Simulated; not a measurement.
Species: Ir3+. Configuration: [Xe] 4f14 5d6 (the NIST ground configuration). Calculated with a radial shooting solver on a logarithmic mesh with Libxc functionals: Dirac Kohn-Sham, PW91, spin-unpolarised, spherical densities, finite nucleus; open shells are shared between the two j in proportion to 2j + 1; Fermi nuclear charge, rms radius 5.4032 fm.

Normalised radial functions P(r) = r R(r) (large component), r in bohr:

```
   r/bohr * 4f5/2 (the largest magnitude, 1.4, reaches the edge; | marks zero)
  0.00161 *
 0.002182 *
 0.002957 *
 0.003976 *
 0.005388 *
 0.007303 *
 0.009897 *
  0.01331 *
  0.01803 *
  0.02444 *
  0.03312 *
  0.04453 |*
  0.06036 | *
   0.0818 |    *
   0.1109 |          *
    0.149 |                    *
    0.202 |                                 *
   0.2738 |                                               *
    0.371 |                                                      *
   0.4988 |                                                   *
    0.676 |                                      *
   0.9162 |                       *
    1.242 |          *
    1.669 |   *
    2.263 |*
    3.066 *
    4.156 *
    5.587 *
    7.572 *
```

4f5/2: eigenvalue -95.631 eV, 0 radial nodes, <r> = 0.531 bohr, 90 % of the charge inside 0.861 bohr.

The run behind this needed 0.22 s of wall time on one thread (processor not recorded).
